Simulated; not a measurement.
Results of a calculation; reference values are marked as such.
Ionisation ladder of hafnium, from Hf to Hf7+. Each ion is in the ground configuration listed by NIST, and IE = E(next ion) - E(this ion). Level of theory: scalar-relativistic Kohn-Sham, SCAN, spin-polarised, spherical densities, finite nucleus; open shells are filled with parallel spins first (spin-orbit coupling, left out, can overturn this in heavy ions); meta-GGA in the generalised Kohn-Sham scheme; Fermi nuclear charge, rms radius 5.347 fm (a radial shooting solver on a logarithmic mesh with Libxc functionals).

| species | configuration | E (hartree) | IE, Delta-SCF (eV) | -e(HOMO) (eV) | HOMO | IE, NIST (eV) | kind | error (eV) |
|---|---|---|---|---|---|---|---|---|
| Hf | [Xe] 4f14 5d2 6s2 | -15078.4464 | 6.969 | 3.160 | 5d up | 6.825 | exp. | +0.144 |
| Hf+ | [Xe] 4f14 5d1 6s2 | -15078.1903 | 15.202 | 11.103 | 5d up | 14.61 | theory | +0.592 |
| Hf2+ | [Xe] 4f14 5d2 | -15077.6316 | 22.237 | 17.297 | 5d up | 22.55 | theory | -0.313 |
| Hf3+ | [Xe] 4f14 5d1 | -15076.8144 | 32.790 | 27.372 | 5d up | 33.37 | semi-emp. | -0.580 |
| Hf4+ | [Xe] 4f14 | -15075.6094 | 69.689 | 58.170 | 4f | 68.37 | semi-emp. | +1.319 |
| Hf5+ | [Xe] 4f13 | -15073.0484 | 102.40 | 81.467 | 4f down | 98 | theory | +4.4 |
| Hf6+ | [Kr] 4d10 4f13 5s2 5p5 | -15069.2854 | 119.44 | 100.51 | 4f down | 118 | theory | +1.4 |
| Hf7+ | [Kr] 4d10 4f13 5s2 5p4 | -15064.8963 | 136.03 | 119.89 | 4f down | 137 | theory | -1.0 |

Reference values: NIST Atomic Spectra Database (exp. = measured, semi-emp. = semi-empirical, theory = theoretical value adopted there). The ionisation energy per charge of the ion left behind rises most, in proportion, at Hf4+ ([Xe] 4f14), from 8.198 to 13.938 eV. Against the entries that are not theoretical the mean signed error is +0.8 % and the largest +2.1 %. Open shells are spherical and high-spin; term and fine-structure splittings are not resolved. Spin-orbit splitting is averaged out at the scalar-relativistic level.

Timing: 9 timed runs behind this took 0.24 to 3.8 s of wall time each (median 0.25 s), on one thread (processor not recorded).
